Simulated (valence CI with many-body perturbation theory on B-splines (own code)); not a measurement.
The numbers below are computed, except where a source is named.
# Hyperfine factors and g values of Ts⁶⁶⁺

Level of theory: valence CI with perturbative core correlation (CI+MBPT): five valence electrons over a frozen Dirac-Fock core [Kr] 4d10, a basis of 7 s, 7 p, 7 d, 7 f, 4 g, 2 h functions for each j, with the one-electron correlation potential Σ1, the two-electron term Σ2, the three-electron term Σ3, Breit, model QED; selected CI, second order for the rest, scaled by the run's own slope (own B-spline code, finite nucleus).

The last digits are not significant, and no measured levels were compared; by estimate large intervals hold to a few tenths of a per cent, small ones and those within an open d or f shell to about a per cent. Among the levels kept, up to 980 cm⁻¹ of a level comes from second order outside the variational space, and about a tenth of that is noise between levels of different J, which matters for small intervals. Only levels of the ground parity were solved; by the run's estimate the other parity begins above the list, which can be wrong where configurations are misplaced. The start configuration was taken from a lighter ion of the sequence.

A/g_I is the dipole constant over the nuclear g factor μ/I (μ in nuclear magnetons, uniformly magnetised nucleus), B/Q the quadrupole constant per barn. Both hold the static response of the core; the bare values leave it out. Large factors of s and p1/2 electrons are usually good to 5 to 10 %; those of open d and f shells near neutrality can be off by tens of per cent, and small factors of p3/2, d and f electrons come from cancelling terms and can be off by a factor of two or in sign, in half-filled shells by more. B is blank for J = 1/2, where it vanishes, and for nearly pure S terms. Energies count from the lowest level.

Levels are named by their leading jj configuration (3d3/2^4 stands for four electrons in 3d with j = 3/2), which in mixed levels can hold well under half, so a name can repeat and another be missing. Letters in brackets count levels of one name in rising energy.

```csv
Level,E (eV),g,A/g_I (MHz),A/g_I bare,B/Q (MHz/b),B/Q bare
(4f5/2^5) J=5/2,0.00,0.795,35300,34700,-39700,-35200
(4f5/2^4 4f7/2) J=7/2 [a],49.20,0.994,23700,24500,-32800,-29300
(4f5/2^4 4f7/2) J=5/2 [a],51.06,0.911,28900,29300,-23800,-20600
(4f5/2^4 4f7/2) J=3/2 [a],52.22,0.825,35000,35100,-12400,-10400
(4f5/2^4 4f7/2) J=1/2,55.19,0.049,79400,73900,,
(4f5/2^4 4f7/2) J=15/2,55.22,0.981,25400,26500,10100,7500
(4f5/2^4 4f7/2) J=9/2 [a],57.51,0.997,24100,25200,-10100,-9340
(4f5/2^4 4f7/2) J=11/2 [a],59.13,0.987,25000,26100,1840,1080
(4f5/2^4 4f7/2) J=13/2,60.02,0.977,25600,26600,-200,-987
(4f5/2^4 4f7/2) J=7/2 [b],63.48,1.022,22800,24100,3610,3060
(4f5/2^4 4f7/2) J=9/2 [b],66.92,1.024,23100,24500,27100,23600
(4f5/2^4 4f7/2) J=5/2 [b],69.13,1.173,14600,17100,9270,7780
(4f5/2^4 4f7/2) J=11/2 [b],71.29,1.045,22300,24000,54600,47200
(4f5/2^4 4f7/2) J=3/2 [b],72.05,1.415,-107,3950,23900,20600
(4f5/2^4 4f7/2) J=7/2 [c],87.46,1.177,14700,17400,62500,54100
(4f5/2^3 4f7/2^2) J=9/2 [a],102.40,1.061,19400,20600,-26800,-23900
(4f5/2^3 4f7/2^2) J=5/2 [a],104.55,0.925,28500,29200,-25400,-22200
(4f5/2^3 4f7/2^2) J=7/2 [a],105.34,1.091,17600,18900,-2050,-1790
(4f5/2^3 4f7/2^2) J=15/2 [a],105.37,1.038,22200,23700,-3910,-4410
(4f5/2^3 4f7/2^2) J=3/2 [a],106.47,0.791,35600,35100,810,466
(4f5/2^3 4f7/2^2) J=1/2 [a],106.62,0.148,77600,74200,,
(4f5/2^3 4f7/2^2) J=11/2 [a],106.68,1.047,21000,22300,-16400,-14700
(4f5/2^3 4f7/2^2) J=17/2 [a],107.51,1.014,23200,24300,23500,19900
(4f5/2^3 4f7/2^2) J=13/2 [a],107.65,1.038,21900,23300,-10800,-10000
(4f5/2^3 4f7/2^2) J=5/2 [b],109.30,1.180,12500,14500,681,789
(4f5/2^3 4f7/2^2) J=7/2 [b],111.22,0.965,26600,27700,-1160,-1080
(4f5/2^3 4f7/2^2) J=9/2 [b],111.47,1.071,19700,21300,20800,17800
(4f5/2^3 4f7/2^2) J=21/2,111.95,1.017,23400,24700,50200,42900
(4f5/2^3 4f7/2^2) J=15/2 [b],112.31,1.001,23800,24900,5080,4340
(4f5/2^3 4f7/2^2) J=19/2,112.36,1.017,23200,24500,38200,32600
(4f5/2^3 4f7/2^2) J=3/2 [b],112.77,1.615,-14500,-10000,15000,12900
(4f5/2^3 4f7/2^2) J=17/2 [b],113.27,0.990,24800,26000,-241,-176
(4f5/2^3 4f7/2^2) J=9/2 [c],113.41,1.032,22300,23700,1300,1040
(4f5/2^3 4f7/2^2) J=13/2 [b],113.65,0.993,25100,26300,2710,2190
(4f5/2^3 4f7/2^2) J=11/2 [b],113.71,0.990,24900,26100,916,660
(4f5/2^3 4f7/2^2) J=13/2 [c],114.97,1.006,23500,24600,14.3,86.2
(4f5/2^3 4f7/2^2) J=9/2 [d],116.37,1.029,22900,24400,2960,2320
(4f5/2^3 4f7/2^2) J=11/2 [c],116.59,1.127,16700,18700,39700,34200
(4f5/2^3 4f7/2^2) J=5/2 [c],117.71,0.855,32800,33000,19200,16600
(4f5/2^3 4f7/2^2) J=15/2 [c],118.44,1.053,21100,22600,13500,10800
```

The calculation behind this took 4.1 min of wall time on one thread of Intel Xeon at 2.3 GHz. The host was shared with other jobs, which can slow a run.
